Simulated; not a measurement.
Reactions of C3H8O2 (`CCC(O)O`).

Calculated with an electronic-structure code (gas phase, PBE0-D4/def2-TZVP geometries, no zero-point term in ΔE). CBS: MP2 limit from def2 TZ/QZ plus the TZ coupled-cluster correction, frozen cores. This one scheme is used for every species. Functionals use def2-TZVPP. B3LYP here is the variant with VWN-RPA as its local correlation; programs differ in this. def2 core potentials past Kr. For Ge, I outer-core shells are correlated without core-valence functions, which leaves a few kJ/mol of doubt a bond. Scalar relativity is left out up to krypton. Each species was taken in one conformer, which may not be the lowest.

```tsv
reaction	r2SCAN-D4 (kcal/mol)	B3LYP-D4 (kcal/mol)
`CCC(O)O` + H₂O → `OCC(O)O` + CH₄	4.9	4.9
`CCC(O)O` + `[NH]1[AlH][SiH2]1` → `C[N]1[AlH][SiH2]1` + `CC(O)O`	7.1	6.1
`CCC(O)O` + `[SiH3]S` → `CCS[SiH3]` + `OCO`	7.4	6.2
`CCC(O)O` + `[SH][Ge][SH]` → `C[S][Ge][SH]` + `CC(O)O`	2.0	2.0
`CCC(O)O` + H₂S → `CCC(O)S` + H₂O	1.6	1.4
`CCC(O)O` + H₂O → `CCO` + `OCO`	15.1	13.8
`CCC(O)O` + HI → `OC(O)I` + `CC`	4.3	4.1
`CCC(O)O` + HCl → `OC(O)Cl` + `CC`	4.6	4.8
```

Task: Give the CCSD(T)/CBS values in the same order. (Best estimate.)

Result: the program gave: 7.6, 7.9, 7.3, 2.3, -0.4, 16.9, 5.9, 7.1 kcal/mol.

Largest T1 diagnostic: 0.015, for `[NH]1[AlH][SiH2]1`.

Wall times of runs on species here (2 to 13 atoms): PBE0-D4/def2-TZVPP single point (20 runs), 0.2 to 7.5 s each on 2 to 4 threads; PBE0-D4/def2-TZVP vibrational analysis (14 runs), 0.8 s to 6.6 min each on 2 threads. They ran on various AMD EPYC, Arm Neoverse and Intel Xeon processors (where recorded). Some hosts were shared with other jobs. The program was a development build.
